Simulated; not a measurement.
Consider the cleavage of the Si–Sn bond: `[CH3][SnH2][SiH2]F` + `CN[SiH2]F` → `CN([SiH2]F)[SiH2]F` + `[CH3][SnH3]`.

Calculated with an electronic-structure code (gas phase, PBE0-D4/def2-TZVP geometries, no zero-point term in ΔE). CBS: MP2 limit from def2 TZ/QZ plus the TZ coupled-cluster correction, frozen cores. DFT in def2-TZVPP. B3LYP here is the variant with VWN-RPA as its local correlation; programs differ in this. Elements past krypton have def2 core potentials. For Sn outer-core shells are correlated without core-valence functions, which leaves a few kJ/mol of doubt a bond. One conformer a species, not always the lowest.

(1) Is it downhill or uphill in electronic energy at CCSD(T)/CBS, and by how much? (Best estimate.)

(2) What do these levels give: PBE-D4, PBE0-D4, B3LYP-D4, PBE, r2SCAN, B3LYP, HF/def2-TZVPP, MP2/def2-TZVPP, SCS-MP2/def2-TZVPP, CCSD/def2-TZVPP, SCS-MP2/def2-QZVPP, HF/CBS(def2)? (Estimate.)

Largest T1 diagnostic among the species: 0.012.

Answers

(1) Computed: Downhill: ΔE = -56.5 kJ/mol.

(2) The calculation gave: PBE-D4 -42.2, PBE0-D4 -47.4, B3LYP-D4 -54.5, PBE -37.9, r2SCAN -53.7, B3LYP -47.7, HF/def2-TZVPP -62.9, MP2/def2-TZVPP -65.7, SCS-MP2/def2-TZVPP -65.8, CCSD/def2-TZVPP -62.5, SCS-MP2/def2-QZVPP -62.4, HF/CBS(def2) -63.8 kJ/mol.

The D4 term adds −6.8 kJ/mol with B3LYP and −3.5 kJ/mol with PBE0; it sums over pairs of atoms, weighted by their polarisabilities, and B3LYP, whose exchange is more repulsive, gets the larger term. From PBE to PBE0 (25 % exact exchange), in def2-TZVPP and without D4, ΔE moves by −6.0 kJ/mol.

Wall times of runs on species here (8 to 13 atoms): PBE-D4/def2-TZVPP single point (4 runs), 0.9 to 13 s each on 2 to 4 threads, plus one NVIDIA H100 GPU for one of the runs; PBE0-D4/def2-TZVP vibrational analysis (2 runs), 30 s to 3.2 min each on 2 threads. They ran on AMD EPYC 7R13 or Arm Neoverse V2 (where recorded). Some hosts and some GPUs were shared, so the times are rough. The program was a development build.
